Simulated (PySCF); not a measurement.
Choosing a molecule for a target property.

All species are isolated and taken at one optimised geometry, non-relativistic unless stated. Electronic properties by PySCF.

Dipoles, sizes and rotational constants follow the conformer. The torsions of the flexible species, by atom-mapped SMILES:
- `[CH3:1][Si@H:2]([PH2:3])[C:4]#[C:5][SiH3:6]`: H–P3–Si2–C1 -145°, H–P3–Si2–C1 123°
- `[CH3:1][NH:2][SiH2:3][Si:4]([SiH3:5])([SiH3:6])[SiH2:7][OH:8]`: C1–N2–Si3–Si4 59°, N2–Si3–Si4–Si5 -82°, Si3–Si4–Si7–O8 173°, H–O8–Si7–Si4 180°
- `[CH2:1]=[CH:2][C:3]([F:4])([F:5])[C:6]([F:7])([F:8])[C:9]([F:10])([F:11])[F:12]`: C1–C2–C3–F4 141°, C2–C3–C6–F7 -60°, C3–C6–C9–F10 177°
- `[CH3:1][C:2]([CH3:3])([CH3:4])[c:5]1[cH:6][cH:7][cH:8][cH:9][cH:10]1`: C1–C2–C5–C6 -120°
- `[CH3:1][N:2]([SiH3:3])[CH2:4][SiH2:5][c:6]1[cH:7][cH:8][cH:9][o:10]1`: C1–N2–C4–Si5 69°, N2–C4–Si5–C6 -179°, C4–Si5–C6–C7 -126°
- `[CH:1]#[C:2][c:3]1[p:4][cH:5][p:6][c:7]([CH:8]=[CH2:9])[p:10]1`: P6–C7–C8–C9 180°

The conformers of `C=C[C@@H]1C[C@@H]2C=C[C@H]1CC2` aren't listed.

(1) Wanted: smallest rotational constant below 0.56 GHz (GFN2-xTB) and dipole moment above 0.6 D (PBE0/pcSseg-1), at GFN2-xTB geometries. Which candidate meets both?
A. `C=CC(F)(F)C(F)(F)C(F)(F)F`
B. `CN[SiH2][Si]([SiH3])([SiH3])[SiH2]O`
C. `CC(C)(C)C1=CC=CC=C1`
D. `C[Si@H](P)C#C[SiH3]`

(2) Wanted: HOMO–LUMO gap above 7 eV (PBE0/pcSseg-1) and HOMO energy below -8 eV (PBE0/pcSseg-1), at GFN2-xTB geometries. Which candidate meets both?
A. `CN([SiH3])C[SiH2]C1=CC=CO1`
B. `C[Si@H](P)C#C[SiH3]`
C. `CN[SiH2][Si]([SiH3])([SiH3])[SiH2]O`
D. `C=CC(F)(F)C(F)(F)C(F)(F)F`
E. `c1(C#C)pcpc(p1)C=C`
F. `[C@H]12CC[C@@H]([C@H](C=C)C2)C=C1`

## Answers

(1) B. Computed values:
| species | smallest rotational constant | dipole moment |
| --- | --- | --- |
| CN[SiH2][Si]([SiH3])([SiH3])[SiH2]O | 0.527 GHz | 2.08 D |
| C[Si@H](P)C#C[SiH3] | 0.588 GHz | 0.75 D |
| C=CC(F)(F)C(F)(F)C(F)(F)F | 0.716 GHz | 2.65 D |
| CC(C)(C)C1=CC=CC=C1 | 0.829 GHz | 0.42 D |

(2) D. Computed values:
| species | HOMO–LUMO gap | HOMO energy |
| --- | --- | --- |
| c1(C#C)pcpc(p1)C=C | 3.96 eV | -6.88 eV |
| CN([SiH3])C[SiH2]C1=CC=CO1 | 5.83 eV | -6.00 eV |
| CN[SiH2][Si]([SiH3])([SiH3])[SiH2]O | 5.99 eV | -6.70 eV |
| C[Si@H](P)C#C[SiH3] | 6.77 eV | -7.36 eV |
| [C@H]12CC[C@@H]([C@H](C=C)C2)C=C1 | 7.44 eV | -6.99 eV |
| C=CC(F)(F)C(F)(F)C(F)(F)F | 7.90 eV | -8.95 eV |

Cost: 7 timed runs behind this (PBE0/pcSseg-1 NMR shielding; inputs of 15 to 24 atoms) took 22 s to 3.1 min of wall time each (median 71 s), on one thread of Arm Neoverse N1 or Intel Xeon at 2.5 GHz (where recorded). Some hosts were shared with other jobs.
